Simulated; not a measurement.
The gradient vanishes at this geometry of C6H6S (point group Cs).

```xyz
13

S      2.8145    -0.0837    -0.6033
C      1.0547    -0.0310    -0.2604
C      0.3217    -1.2206    -0.1679
C     -1.0554    -1.1763     0.0578
C     -1.7066     0.0526     0.1851
C     -0.9783     1.2397     0.0822
C      0.3990     1.2007    -0.1434
H      3.2250    -0.1098     0.6882
H      0.8382    -2.1752    -0.2742
H     -1.6210    -2.1066     0.1319
H     -2.7833     0.0852     0.3592
H     -1.4836     2.2026     0.1756
H      0.9753     2.1225    -0.2307
```
Charge 0, spin multiplicity 1.

Question: Is this stationary point a minimum or a saddle point for PBE-D3(BJ)/def2-TZVP, restricted as run? Give the evidence from the Hessian.

Answer: First-order saddle, 162i cm⁻¹. Modes (cm⁻¹): 162i, 165, 278, 400, 401, 445 (the lowest ones). The lowest imaginary mode moves mainly H8. Stepping along it and relaxing lowers the energy by 1.71 kcal/mol: the bonds are kept (that point against this one: another conformation, C–C–S–H torsions 0/180° against 91°), and the point group is then Cs (minimum). The finite-difference Hessian keeps the D3 coordination weights fixed.
